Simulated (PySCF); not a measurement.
CH3HfNO3

The system: CH3HfNO3, a small molecule; neutral, singlet. The structure, one conformer, was relaxed in the gas phase by PBE0-D3(BJ)/def2-SVP. No frequency run checks that it is a minimum.

SMILES: N#[C][Hf]([OH])([OH])[OH]

Coordinates in Å:
```
O1     -0.402   -1.880   -0.396
Hf2    -0.087   -0.055    0.084
O3     -1.673    1.004   -0.070
O4      0.727    0.109    1.808
C5      1.388    0.772   -1.398
N6      2.170    1.204   -2.144
H7     -0.647   -2.783   -0.584
H8     -2.481    1.511   -0.016
H9      1.048    0.095    2.708
```

Shieldings: GIAO PBE0/pcSseg-1, def2-SVP on Hf; none for Hf. Shifts are against computed references at the same level: C TMS (σ 184.4 ppm), H TMS (σ 31.27 ppm). Core levels by delta-SCF with SCAN, pcX-2 on the ionised atom and pcseg-1 elsewhere (x2c-SVPall past Kr), spin-free X2C; from the vacuum level, for chosen atoms.

Question: Give the shieldings and core levels atom by atom.

Answer: 
```tsv
atoms	bonded to	σ (ppm)	δ (ppm)	core level (eV)
O1 O3 O4	1 Hf + 1 H	147.3	-	1s 538.38
C5	1 Hf + 1 N	41.5	142.9	1s 290.72
N6	1 C	-96.0	-	1s 404.45
H7 H8 H9	1 O	28.51	2.75	-
```

Values are those of this one static structure; atoms that internal rotation interchanges would show their mean in an NMR spectrum.

The core-hole states of C5, N6 are spin-contaminated (⟨S²⟩ 0.83, 0.83 against 0.75 for a pure doublet), so those values and differences from them are less sure.

Question: By CAM-B3LYP/def2-SVPD (TDDFT singlets, Tamm-Dancoff triplets, ionisation by delta-SCF), where does absorption start, and what does vertical ionisation take?

Answer: The lowest singlet lies at 6.30 eV (f 0.000), the strongest of the first 6 at 6.55 eV (f 0.001), the lowest triplet at 5.35 eV; vertical ionisation takes 11.67 eV.

Shieldings and excitations lack spin-orbit coupling, which matters at and next to atoms heavier than Zn. Atoms past Kr carry effective core potentials, except in core-level runs.
